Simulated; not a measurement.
The gradient vanishes at this geometry of ZrH3(CH3) (point group C3v).

```xyz
8

Zr     0.0000     1.0137     0.2006
H      1.5426     1.3764     1.1805
H      0.0000     1.8960    -1.4405
H     -1.5426     1.3764     1.1805
C      0.0000    -1.1286    -0.2236
H      0.0000    -1.7118     0.7146
H     -0.8950    -1.4111    -0.8061
H      0.8950    -1.4111    -0.8061
```
Charge 0, spin multiplicity 1.

**Question.** Minimum or saddle, according to PBE-D3(BJ)/def2-TZVP with def2 ECPs, restricted?

**Answer.** First-order saddle, 139i cm⁻¹. Vibrational wavenumbers (cm⁻¹): 139i, 290, 290, 450, 453, 453, 562, 611, 611, 1110, 1350, 1350 (the lowest ones). The lowest imaginary mode moves mainly the methyl hydrogens H6, H7, H8 and, less, the hydrides H2, H3, H4. Stepping along it and relaxing lowers the energy by 0.040 eV: the bonds are kept, in a shape that is tetrahedral (that point against this one: another conformation, H–C–Zr–H torsions 0/120° against 60°), and the point group is then C3v (minimum). The finite-difference Hessian keeps the D3 coordination weights fixed.
